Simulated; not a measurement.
The numbers below are computed, except where a source is named.
Th2+, configuration [Rn] 5f1 6d1.

Code: a radial shooting solver on a logarithmic mesh with Libxc functionals. Model: scalar-relativistic Kohn-Sham, r2SCAN, spin-polarised, spherical densities, finite nucleus; open shells are filled with parallel spins first (spin-orbit coupling, left out, can overturn this in heavy ions); meta-GGA in the generalised Kohn-Sham scheme; Fermi nuclear charge, rms radius 5.7848 fm; hard spherical wall at 15 bohr.

Energy parts (Ry):
part                        energy
total                  -52871.9324
kinetic                 61565.2133
electron-nucleus      -133219.1338
Hartree                 19689.4243
exchange-correlation     -907.4361

Orbitals (lengths in bohr, moments of r in powers of bohr):
| orbital | occ. | eigenvalue (Ry) | <1/r> |
|---|---|---|---|
| 1s up | 1 | -8088.178 | 117.9 |
| 1s down | 1 | -8088.178 | 117.9 |
| 2s up | 1 | -1503.007 | 27.80 |
| 2s down | 1 | -1503.005 | 27.80 |
| 2p up | 3 | -1258.473 | 23.49 |
| 2p down | 3 | -1258.472 | 23.49 |
| 3s up | 1 | -378.2134 | 10.28 |
| 3s down | 1 | -378.2063 | 10.28 |
| 3p up | 3 | -309.6733 | 9.053 |
| 3p down | 3 | -309.6659 | 9.054 |
| 3d up | 5 | -247.8741 | 8.411 |
| 3d down | 5 | -247.8678 | 8.411 |
| 4s up | 1 | -96.16625 | 4.468 |
| 4s down | 1 | -96.16174 | 4.468 |
| 4p up | 3 | -73.67002 | 3.958 |
| 4p down | 3 | -73.66681 | 3.957 |
| 4d up | 5 | -50.16442 | 3.571 |
| 4d down | 5 | -50.16053 | 3.571 |
| 4f up | 7 | -25.04018 | 3.219 |
| 4f down | 7 | -25.03301 | 3.219 |
| 5s up | 1 | -21.73539 | 1.983 |
| 5s down | 1 | -21.70996 | 1.985 |
| 5p up | 3 | -14.90534 | 1.718 |
| 5p down | 3 | -14.87013 | 1.720 |
| 5d up | 5 | -7.45536 | 1.414 |
| 5d down | 5 | -7.40850 | 1.416 |
| 5f up | 1 | -1.00040 | 0.8113 |
| 5f down | 0 | -0.91451 | 0.8304 |
| 6s up | 1 | -4.20201 | 0.8399 |
| 6s down | 1 | -4.14290 | 0.8414 |
| 6p up | 3 | -2.57160 | 0.6756 |
| 6p down | 3 | -2.49764 | 0.6801 |
| 6d up | 1 | -1.02270 | 0.4472 |
| 6d down | 0 | -0.89391 | 0.4581 |
| 7s up | 0 | -1.03813 | 0.3479 |
| 7s down | 0 | -0.89348 | 0.3458 |
| 7p up | 0 | -0.69907 | 0.2682 |

The highest occupied level is 5f up at -13.611 eV. The configuration is held as typed, so some empty levels lie below it. The electron density at the nucleus is 5.725e+06 e/bohr^3 (large components only). Summed over all electrons, <r^2> = 62.81 bohr^2, which gives a Langevin (diamagnetic) susceptibility term of -49.7 x 10^-6 cm^3/mol. The pressure on the wall is 7.35e-08 GPa.

Cost: the calculation behind this needed 0.38 s of wall time on one thread (processor not recorded).
